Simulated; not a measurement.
Consider the substitution at a C–F bond: `O[SiH2]C(F)F` + NH₃ → `NC(F)[SiH2]O` + H–F.

Isolated molecules relaxed with PBE0-D4/def2-TZVP; ΔE leaves out vibrations. CBS: MP2 limit from def2 TZ/QZ plus the TZ coupled-cluster correction, frozen cores. This one scheme is used for every species. Functionals use def2-TZVPP. One conformer a species, not always the lowest.

```
        level  ΔE (kJ/mol)
          PBE        -18.6
HF/def2-QZVPP         -5.7
```

(1) What does CCSD(T)/CBS give? (Best estimate.)

Largest T1 diagnostic among the species: 0.012.

Answers

(1) The calculation gave: -26.2 kJ/mol. The listed levels differ from it by 7.6, 20.5 kJ/mol.

The D4 term adds −5.8 kJ/mol with B3LYP and −3.1 kJ/mol with PBE0; it sums over pairs of atoms, weighted by their polarisabilities, and B3LYP, whose exchange is more repulsive, gets the larger term. In def2-TZVPP, CCSD(T) changes the Hartree–Fock value by −16.7 kJ/mol (the triples alone add −1.7 kJ/mol) and MP2 changes it by −24.2 kJ/mol.

B3LYP here is the variant with VWN-RPA as its local correlation; programs differ in this.

CCSD(T)/CBS has its own doubt, a few kJ/mol and more with outer-core shells, so smaller differences from it don't rank the levels.

Wall times of runs on species here (2 to 11 atoms): PBE0-D4/def2-TZVPP single point (4 runs), 0.15 to 2.7 s each; CCSD(T)/def2-TZVPP single point (4 runs), 0.25 s to 2.8 min each. They ran on 2 to 4 threads of various AMD EPYC and Arm Neoverse processors (where recorded). Some hosts were shared with other jobs. The program was a development build.
